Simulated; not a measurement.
Results of a calculation; reference values are marked as such.
Isoelectronic series with 44 electrons, each ion in its NIST ground configuration. Code: a radial shooting solver on a logarithmic mesh with Libxc functionals. Model: Dirac Kohn-Sham, BLYP, spin-unpolarised, spherical densities, point nucleus; open shells are shared between the two j in proportion to 2j + 1. Total energies (hartree) and mean radii <r> (bohr):

ion    configuration  E (hartree)   4d5/2   4d3/2   4p3/2
Bk53+       [Kr] 4d8  -30200.4880  0.2944  0.2867  0.2992
Fm56+       [Kr] 4d8  -32578.2144  0.2820  0.2741  0.2868
Lr59+       [Kr] 4d8  -35093.8118  0.2706  0.2625  0.2753
Sg62+       [Kr] 4d8  -37759.4630  0.2600  0.2518  0.2646
Mt65+       [Kr] 4d8  -40590.2614  0.2503  0.2419  0.2547

Timing: 5 timed runs behind this took 0.14 to 0.15 s of wall time each (median 0.15 s), on one thread (processor not recorded).
